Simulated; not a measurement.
Polarisabilities and homonuclear dispersion coefficients (atomic units). Calculated with a radial shooting solver on a logarithmic mesh with Libxc functionals: scalar-relativistic Kohn-Sham, LDA (Slater exchange, Perdew-Wang correlation), spin-unpolarised, spherical densities, finite nucleus; Fermi nuclear charge, rms radius of each element as measured or else 0.836 A^(1/3) + 0.57 fm. Response by self-consistent Sternheimer equations with the Hartree and adiabatic LDA kernel, the relativistic mass of each level held fixed and spin-orbit coupling left out. For heavy and open-shell atoms this level of theory can miss by tens of per cent. "Uncoupled" leaves out the induced potential. Quadrupole and octupole values are given only where no p, d or f shell is open.

\begin{tabular}{lrrrrrrrr}
species & configuration & alpha1 (bohr^3) & alpha1, uncoupled & alpha2 (bohr^5) & alpha3 (bohr^7) & C6 & C8 & recommended alpha1 \\ \hline
Er3+ & [Xe] 4f11 & 5.024 & 9.974 & - & - & 26.00 & - & - \\
C2+ & [He] 2s2 & 4.249 & 8.006 & 5.470 & 18.23 & 6.503 & 61.51 & - \\
S2+ & [Ne] 3s2 3p2 & 7.305 & 12.18 & - & - & 26.51 & - & - \\
Be3+ & 1s1 & 0.02005 & 0.02022 & 0.004714 & 0.002853 & 0.001913 & 0.002557 & - \\
Tb+ & [Xe] 4f9 6s1 & 65.33 & 108.0 & - & - & 541.7 & - & - \\
Cu & [Ar] 3d10 4s1 & 39.20 & 61.39 & 438.7 & 6532 & 250.8 & 12130 & 46.5 +/- 0.5 \\
\end{tabular}

Recommended values: Schwerdtfeger and Nagle, table of static dipole polarisabilities (2023 update), measured or computed.

Beside tabulated values, note that spin-unpolarised runs miss the spin-polarisation part of the exchange energy of open shells.

Time and hardware: 6 timed runs behind this took 0.07 to 0.9 s of wall time each (median 0.39 s), on one thread (processor not recorded).
